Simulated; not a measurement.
Reaction (ligand exchange at the Si–N bond): `NN([SiH3])[SiH3]` + `N=C(O)CO` → `OC/C(O)=N\[SiH3]` + `NN[SiH3]`

Gas-phase electronic energies from the program, PBE0-D4/def2-TZVP geometries. CBS: MP2 limit from def2 TZ/QZ plus the TZ coupled-cluster correction, frozen cores. Functionals use def2-TZVPP. B3LYP here is the variant with VWN-RPA as its local correlation; programs differ in this. Each species was taken in one conformer, which may not be the lowest.

| level | ΔE (kJ/mol) | difference from CCSD(T)/CBS |
| --- | --- | --- |
| PBE-D4 | 0.3 | -6.9 |
| r2SCAN-D4 | 0.2 | -7.0 |
| B3LYP-D4 | 1.7 | -5.5 |
| ωB97M-V | 2.6 | -4.6 |
| B2PLYP | 3.5 | -3.7 |
| PBE | -0.1 | -7.3 |
| r2SCAN | 0.2 | -7.0 |
| PBE0 | 0.0 | -7.2 |
| B3LYP | 1.0 | -6.2 |
| CCSD/def2-TZVPP | 8.9 | 1.7 |
| CCSD(T)/def2-TZVPP | 9.2 | 2.0 |
| MP2/def2-QZVPP | 6.0 | -1.2 |
| SCS-MP2/def2-QZVPP | 7.8 | 0.6 |
| HF/CBS(def2) | 3.6 | -3.6 |
| MP2/CBS(def2) | 4.9 | -2.3 |
| CCSD/CBS(def2) | 6.8 | -0.4 |
| CCSD(T)/CBS | 7.2 | 0 |

Largest T1 diagnostic among the species: 0.013.

In def2-TZVPP, CCSD(T) changes the Hartree–Fock value by +6.3 kJ/mol (the triples alone add +0.3 kJ/mol) and MP2 changes it by +4.0 kJ/mol.

CCSD(T)/CBS has its own doubt, a few kJ/mol and more with outer-core shells, so smaller differences from it don't rank the levels.

Wall-clock times of runs on species here: PBE0-D4/def2-TZVP vibrational analysis (2 runs), 46 to 92 s each. They ran on 2 to 4 threads of Intel Xeon Platinum 8581C (where recorded). Some shared hosts; development build.
